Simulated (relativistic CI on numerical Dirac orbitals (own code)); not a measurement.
What each ingredient does to the levels of Md⁶⁵⁺

Base calculation: Dirac-Coulomb-Breit CI, separate exchange-only KLI orbitals for each configuration, QED by a radiative potential, unscaled Slater integrals.

Configuration list (outside the closed core [Ar] 3d10): 4s2.4p6, 4s2.4p5.4d, 4s2.4p5.4f, 4s.4p6.4d, 4s.4p6.4f, 4s2.4p5.5s, 4p6.4d.4f, 4s2.4p5.5p, 4s2.4p5.5d, 4s.4p6.5s, 4s2.4p5.5f, 4s2.4p5.5g, 4s.4p6.5p, 4p6.4f.5s, 4s.4p6.5d, 4s2.4p5.6s, 4s.4p6.5f, 4s2.4p5.6p, 4s.4p6.5g, 4s2.4p5.6d, 4s2.4p5.6f, 4p6.4d2, 4p5.4d3, 4p5.4d2.4f, 4p5.4d2.5s, 4p5.4d2.5p, 4p6.4f2, 4p5.4d.4f2, 4p5.4f3, 4p5.4f2.5s, 4p5.4f2.5p, 4p6.4d.5s, 4p5.4d.4f.5s, 4p5.4d.5s2, 4p5.4d.5s.5p. Double excitations out of closed p, d and f shells are left out; levels of such configurations are missing from the list, as are those of other unlisted configurations, and high levels can miss mixing partners. These lack a partner that the ground configuration has and come out too high: 4s2.4p5.5d, 4s2.4p5.5f, 4s2.4p5.5g, 4s2.4p5.6s, 4s2.4p5.6p.

Variants: (1) valence Slater integrals scaled by 0.9; (2) Breit term removed; (3) non-relativistic limit. Shifts of the energy above 4s2.4p6 1S_0, in eV, for the lowest level and the first level of each name with at least 55 % of one term (blank where a level changes its place among those of its configuration and J or its character, or is not in the variant):

```
           Level     Base   Δ(1)   Δ(2)     Δ(3)
    4s2.4p6 1S_0     0.00   0.00   0.00     0.00
4s2.4p5.4d 3P°_0   248.25  +1.52  +0.70   -20.45
4s2.4p5.4d 3P°_1   257.72  +0.72  +0.91   -29.92
4s2.4p5.4d 3F°_4   352.81  +0.78  +2.77  -119.37
4s2.4p5.4d 3D°_3   365.17  -0.46  +2.56  -119.51
4s2.4p5.4d 1P°_1   392.88  -3.18  +2.51         
 4s2.4p5.4f 3D_1   653.95  +1.30  +3.40  -119.40
 4s2.4p5.4f 3D_2   663.28  +0.44  +3.61  -128.74
 4s2.4p5.4f 3G_5   689.71  +0.51  +4.90  -154.24
 4s2.4p5.4f 3F_4   700.52  -0.56  +4.68         
 4s2.4p5.4f 1D_2   701.38  -0.74  +4.48         
4s2.4p5.4d 3F°_2   764.26  +0.73  +5.97         
  4s.4p6.4d 3D_1   969.51  +0.21  +1.98  -576.98
  4s.4p6.4d 3D_2   974.77  -0.16  +2.14  -582.24
  4s.4p6.4d 3D_3  1065.42  +0.75  +3.83  -672.89
  4s.4p6.4d 1D_2  1078.60  -0.72  +3.62  -667.78
 4s2.4p5.4f 3G_3  1169.33  +0.32  +8.65         
 4s.4p6.4f 3F°_2  1372.88  +0.23  +4.63  -674.88
 4s.4p6.4f 3F°_3  1375.92  -0.02  +4.81  -677.91
 4s.4p6.4f 3F°_4  1403.08  +0.27  +5.87  -705.07
 4s.4p6.4f 1F°_3  1409.30  -0.38  +5.70  -704.90
4s2.4p5.5s 3P°_2  1548.44  +0.15  +2.35
```

At this charge energies of transitions that change n are usually good to better than 1 %, and those within a shell (Δn = 0) to a few per cent.

Ionisation energy from the two ground configurations alone: base 4717.22 eV; Breit term removed 4722.95 eV. The NIST ASD value (theoretical) is 4720 eV.

LS names give the leading component of a level, which can be under half, so a name can repeat, a term be missing and a line seem to break the LS rules.

Timing: 4 timed runs behind this needed 1.3 to 2.9 s of wall time each, on one thread of Intel Xeon 6975P-C (Granite Rapids). The hosts were shared with other jobs, which can slow a run.
